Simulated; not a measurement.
Results of a calculation; reference values are marked as such.
Species: Ir4+. Configuration: [Xe] 4f14 5d5.

Level of theory: scalar-relativistic Kohn-Sham, exchange-only LDA, spin-polarised, spherical densities, finite nucleus; open shells are filled with parallel spins first (spin-orbit coupling, left out, can overturn this in heavy ions); Fermi nuclear charge, rms radius 5.4032 fm (a radial shooting solver on a logarithmic mesh with Libxc functionals).

Energy parts (hartree):
part                   energy
total             -17802.6917
kinetic            19785.2626
electron-nucleus  -44064.8160
Hartree             6803.6656
exchange            -326.8040

Orbitals (lengths in bohr, moments of r in powers of bohr; <r^-3> diverges for s and p1/2):
1s up: occ. 1; eigenvalue (hartree) -2795.977; <1/r> 92.08; <r^4> 4.822e-07
1s down: occ. 1; eigenvalue (hartree) -2795.977; <1/r> 92.08; <r^4> 4.822e-07
2s up: occ. 1; eigenvalue (hartree) -490.5685; <1/r> 21.57; <r^4> 0.00007140
2s down: occ. 1; eigenvalue (hartree) -490.5551; <1/r> 21.57; <r^4> 0.00007140
2p up: occ. 3; eigenvalue (hartree) -426.7115; <r^-3> 23020; <1/r> 19.35; <r^4> 0.00005707
2p down: occ. 3; eigenvalue (hartree) -426.7004; <r^-3> 23020; <1/r> 19.35; <r^4> 0.00005706
3s up: occ. 1; eigenvalue (hartree) -115.9987; <1/r> 7.994; <r^4> 0.002601
3s down: occ. 1; eigenvalue (hartree) -115.9923; <1/r> 7.994; <r^4> 0.002600
3p up: occ. 3; eigenvalue (hartree) -97.31818; <r^-3> 5212; <1/r> 7.334; <r^4> 0.002828
3p down: occ. 3; eigenvalue (hartree) -97.31140; <r^-3> 5212; <1/r> 7.334; <r^4> 0.002828
3d up: occ. 5; eigenvalue (hartree) -76.67905; <r^-3> 657.2; <1/r> 6.916; <r^4> 0.002176
3d down: occ. 5; eigenvalue (hartree) -76.66906; <r^-3> 657.2; <1/r> 6.916; <r^4> 0.002175
4s up: occ. 1; eigenvalue (hartree) -26.03264; <1/r> 3.418; <r^4> 0.05945
4s down: occ. 1; eigenvalue (hartree) -26.01865; <1/r> 3.418; <r^4> 0.05941
4p up: occ. 3; eigenvalue (hartree) -19.90100; <r^-3> 1239; <1/r> 3.094; <r^4> 0.07941
4p down: occ. 3; eigenvalue (hartree) -19.88674; <r^-3> 1239; <1/r> 3.095; <r^4> 0.07924
4d up: occ. 5; eigenvalue (hartree) -12.35901; <r^-3> 135.4; <1/r> 2.765; <r^4> 0.1126
4d down: occ. 5; eigenvalue (hartree) -12.34161; <r^-3> 135.5; <1/r> 2.767; <r^4> 0.1119
4f up: occ. 7; eigenvalue (hartree) -3.97193; <r^-3> 24.96; <1/r> 2.313; <r^4> 0.2651
4f down: occ. 7; eigenvalue (hartree) -3.94412; <r^-3> 25.15; <1/r> 2.323; <r^4> 0.2518
5s up: occ. 1; eigenvalue (hartree) -5.30924; <1/r> 1.382; <r^4> 1.645
5s down: occ. 1; eigenvalue (hartree) -5.19392; <1/r> 1.396; <r^4> 1.591
5p up: occ. 3; eigenvalue (hartree) -3.70956; <r^-3> 203.5; <1/r> 1.179; <r^4> 2.978
5p down: occ. 3; eigenvalue (hartree) -3.56615; <r^-3> 210.4; <1/r> 1.194; <r^4> 2.871
5d up: occ. 5; eigenvalue (hartree) -1.87331; <r^-3> 13.76; <1/r> 0.8662; <r^4> 10.24
5d down: occ. 0; eigenvalue (hartree) -1.69770; <r^-3> 14.20; <1/r> 0.8737; <r^4> 10.50

The highest occupied level is 5d up at -50.975 eV. For comparison, the ionisation energy in NIST's Atomic Spectra Database is 57 eV (theoretical). In exact Kohn-Sham theory the highest level is minus the ionisation energy, but local and semilocal functionals leave it too shallow, through self-interaction and a potential that decays too fast; potentials with the right tail come closer. The spin density at the nucleus is -32.88 e/bohr^3 (1s -0.51, 2s -2.36, 3s -0.17, 4s 1.36, 5s -31.21). The density falls to 0.001 e/bohr^3 at r = 3.16 bohr.

Time and hardware: the calculation behind this took 0.34 s (wall time) on one thread of Arm Neoverse N1. The host was shared with other jobs.
